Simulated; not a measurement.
Exchange energies: the exact (Fock) value of the Kohn-Sham orbitals and density-functional approximations, in hartree. Species: Eu [Xe] 4f7 6s2; Si4+ [Ne]; Ga29+ [He]; Au [Xe] 4f14 5d10 6s1; Rg [Rn] 5f14 6d10 7s1. Calculated with a radial shooting solver on a logarithmic mesh with Libxc functionals: non-relativistic Kohn-Sham, exchange-only LDA, spin-polarised, spherical densities, point nucleus. Every spin shell is full or empty, so the densities are truly spherical. Functionals are evaluated on that one density, not self-consistently.

functional,Eu,Si4+,Ga29+,Au,Rg
exact,-230.132,-19.1133,-19.1178,-337.881,-586.687
LDA,-220.49,-17.477,-16.402,-325.14,-567.39
B88,-230.60,-19.100,-18.960,-338.26,-586.84
PBE,-229.61,-18.981,-18.727,-336.88,-584.65
PBEsol,-225.80,-18.395,-17.914,-331.94,-577.36
PW91,-230.55,-19.060,-18.784,-338.20,-586.76
PW86,-229.83,-19.193,-19.060,-336.74,-583.67
WC,-228.79,-18.768,-18.353,-335.93,-583.41
AM05,-221.08,-17.710,-17.016,-325.80,-568.23
B86b,-230.49,-19.108,-18.908,-338.05,-586.40
G96,-231.43,-19.128,-19.047,-339.60,-589.37
EV93,-229.51,-19.387,-19.836,-336.30,-583.11
APBE,-231.14,-19.206,-19.021,-338.88,-587.62
SCAN,-230.64,-19.177,-19.123,-338.18,-586.37
r2SCAN,-230.04,-19.134,-19.123,-337.40,-585.11

Run times: 5 timed runs behind this took 0.08 to 0.52 s of wall time each (median 0.37 s), on one thread (processor not recorded).
